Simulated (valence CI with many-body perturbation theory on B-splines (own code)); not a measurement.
Hyperfine factors and g values of Cf75+

Calculated by configuration interaction combined with many-body perturbation theory (CI+MBPT): five valence electrons over a frozen Dirac-Fock core [Ar], radial functions for each j: 7 s, 7 p, 8 d, 6 f, 4 g, 1 h, with the one-electron correlation potential Σ1 (screened to all orders), the two-electron term Σ2, the three-electron term Σ3, Breit, model QED; selected single and double excitations, second order for the rest, scaled by the run's own slope (own B-spline code, finite nucleus).

No measured spectrum was set against this ion. As an estimate, large intervals hold to a few tenths of a per cent, small ones and those within an open d or f shell to about a per cent. Excitations out of the core, of the other parity, are not computed and may begin above about 367 eV (a cautious bound); beyond it only levels of the ground parity were kept, without lifetimes. Only levels of the ground parity were solved; by the run's estimate the other parity begins above the list, which can be wrong where configurations are misplaced.

A/g_I is the dipole constant over the nuclear g factor μ/I (μ in nuclear magnetons, uniformly magnetised nucleus), B/Q the quadrupole constant per barn. Both hold the static response of the core; the bare values leave it out. Large factors of s and p1/2 electrons are usually good to 5 to 10 %; those of open d and f shells near neutrality can be off by tens of per cent, and small factors of p3/2, d and f electrons come from cancelling terms and can be off by a factor of two or in sign, in half-filled shells by more. B is blank for J = 1/2, where it vanishes, and for nearly pure S terms. Energies count from the lowest level.

Levels are named by their leading jj configuration (3d3/2^4 stands for four electrons in 3d with j = 3/2), which in mixed levels can hold well under half, so a name can repeat and another be missing. Letters in brackets count levels of one name in rising energy.

| Level | E (eV) | g | A/g_I (MHz) | A/g_I bare | B/Q (MHz/b) | B/Q bare |
| --- | --- | --- | --- | --- | --- | --- |
| (3d3/2^4 3d5/2) J=5/2 | 0.00 | 1.205 | 103000 | 106000 | 215000 | 214000 |
| (3d3/2^3 3d5/2^2) J=5/2 [a] | 249.92 | 1.297 | 57700 | 60800 | 66100 | 65700 |
| (3d3/2^3 3d5/2^2) J=11/2 | 264.18 | 1.075 | 156000 | 158000 | -31400 | -32500 |
| (3d3/2^3 3d5/2^2) J=7/2 [a] | 264.46 | 1.152 | 117000 | 119000 | 223000 | 223000 |
| (3d3/2^3 3d5/2^2) J=3/2 [a] | 268.82 | 1.089 | 159000 | 161000 | 185000 | 186000 |
| (3d3/2^3 3d5/2^2) J=9/2 | 274.28 | 1.113 | 138000 | 139000 | 235000 | 235000 |
| (3d3/2^3 3d5/2^2) J=5/2 [b] | 281.27 | 1.108 | 141000 | 143000 | -26300 | -26100 |
| (3d3/2^3 3d5/2^2) J=7/2 [b] | 286.81 | 1.046 | 171000 | 172000 | -254000 | -255000 |
| (3d3/2^3 3d5/2^2) J=1/2 | 290.40 | 1.674 | -89300 | -83200 |  |  |
| (3d3/2^3 3d5/2^2) J=3/2 [b] | 316.73 | 0.804 | 274000 | 274000 | -263000 | -264000 |
| (3d3/2^2 3d5/2^3) J=5/2 [a] | 513.06 | 1.330 | 33800 | 37100 | 5830 | 5860 |
| (3d3/2^2 3d5/2^3) J=11/2 | 523.77 | 1.082 | 151000 | 152000 | 1520 | 1550 |
| (3d3/2^2 3d5/2^3) J=7/2 [a] | 525.42 | 1.198 | 97300 | 99700 | -3580 | -3590 |
| (3d3/2^2 3d5/2^3) J=9/2 [a] | 527.42 | 1.129 | 129000 | 131000 | -9660 | -9690 |
| (3d3/2^2 3d5/2^3) J=13/2 | 529.19 | 1.054 | 163000 | 165000 | -8.17 | 7.07 |
| (3d3/2^2 3d5/2^3) J=1/2 [a] | 537.88 | 0.384 | 474000 | 470000 |  |  |
| (3d3/2^2 3d5/2^3) J=3/2 [a] | 539.11 | 1.142 | 124000 | 126000 | 935 | 876 |
| (3d3/2^2 3d5/2^3) J=5/2 [b] | 539.32 | 1.012 | 183000 | 184000 | -7950 | -7910 |
| (3d3/2^2 3d5/2^3) J=9/2 [b] | 545.96 | 1.082 | 150000 | 152000 | 2360 | 2370 |
| (3d3/2^2 3d5/2^3) J=7/2 [b] | 549.15 | 0.967 | 204000 | 204000 | -2290 | -2300 |
| (3d3/2^2 3d5/2^3) J=3/2 [b] | 552.90 | 0.854 | 255000 | 255000 | 9850 | 9960 |
| (3d3/2^2 3d5/2^3) J=5/2 [c] | 554.47 | 1.039 | 170000 | 171000 | 6610 | 6550 |
| (3d3/2^2 3d5/2^3) J=7/2 [c] | 562.59 | 1.013 | 183000 | 184000 | 2060 | 2050 |
| (3d3/2^2 3d5/2^3) J=1/2 [b] | 563.87 | 1.720 | -139000 | -133000 |  |  |
| (3d3/2^2 3d5/2^3) J=9/2 [c] | 575.42 | 1.095 | 145000 | 146000 | 27600 | 27700 |
| (3d3/2^2 3d5/2^3) J=3/2 [c] | 598.89 | 1.164 | 114000 | 116000 | -23600 | -23700 |
| (3d3/2^2 3d5/2^3) J=5/2 [d] | 605.96 | 1.162 | 114000 | 116000 | 21000 | 21000 |

The run behind this needed 38 s of wall time on one thread of Intel Xeon at 2.3 GHz. The host was shared, so the time is rough.
